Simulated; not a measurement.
K III, 17 electrons, occupied as [Ne] 3s2 3p4.5 3d0.5 (fractional occupations, a model configuration).

Calculated with a radial shooting solver on a logarithmic mesh with Libxc functionals: Dirac Kohn-Sham, PBE, spin-unpolarised, spherical densities, finite nucleus; open shells fill j = l - 1/2 first; Fermi nuclear charge, rms radius 3.4349 fm.

Energy parts (Ry):
part                       energy
total                 -1200.64638
kinetic                1209.09125
electron-nucleus      -2830.14467
Hartree                 485.71982
exchange-correlation    -65.31277

Orbitals (lengths in bohr, moments of r in powers of bohr; r(90%) holds 90 % of the orbital's charge):
| orbital | occ. | eigenvalue (Ry) | r(90%) | small-component weight |
|---|---|---|---|---|
| 1s1/2 | 2 | -260.7858 | 0.145 | 4.60e-03 |
| 2s1/2 | 2 | -27.81029 | 0.604 | 7.57e-04 |
| 2p1/2 | 2 | -22.57715 | 0.576 | 7.36e-04 |
| 2p3/2 | 4 | -22.36393 | 0.580 | 7.30e-04 |
| 3s1/2 | 2 | -4.21062 | 1.84 | 1.45e-04 |
| 3p1/2 | 2 | -2.96330 | 2.06 | 1.22e-04 |
| 3p3/2 | 2.5 | -2.94111 | 2.07 | 1.21e-04 |
| 3d3/2 | 0.5 | -1.18367 | 3.05 | 6.34e-05 |
| 3d5/2 | 0 | -1.18236 | 3.05 | 6.33e-05 |

The highest occupied level is 3d3/2 at -16.105 eV. The electron density at the nucleus is 5195 e/bohr^3.

Time and hardware: the run behind this took 0.07 s of wall time on one thread (processor not recorded).
